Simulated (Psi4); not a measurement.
CH4CdO, singlet, geometry from GFN2-xTB (such geometries of metal compounds can be far from the true shape) (core potentials on Cd).

Psi4 was given this input:
```
memory 2 GB

molecule {
0 1
Cd   -0.00487307   -0.08356923    0.59918158
H    -0.39221381    1.33113832    1.30147417
O     0.25304425   -0.48349664   -1.32900058
C    -0.12122165    0.62238678   -2.08368966
H    -0.34854814    1.53668924   -1.46891107
H     0.69101360    0.88522822   -2.77451626
H    -1.01336810    0.39191938   -2.68462003
}

set {
  basis def2-svpd
}

energy('pbe')
print_variables()
```

Question: What does this run give for the number of basis functions, dipole moment, total energy, nuclear repulsion energy?

Answer: 
- number of basis functions = 109
- dipole moment = 2.13 D
- total energy = -283.1908 Eh
- nuclear repulsion energy = 118.5736 Eh
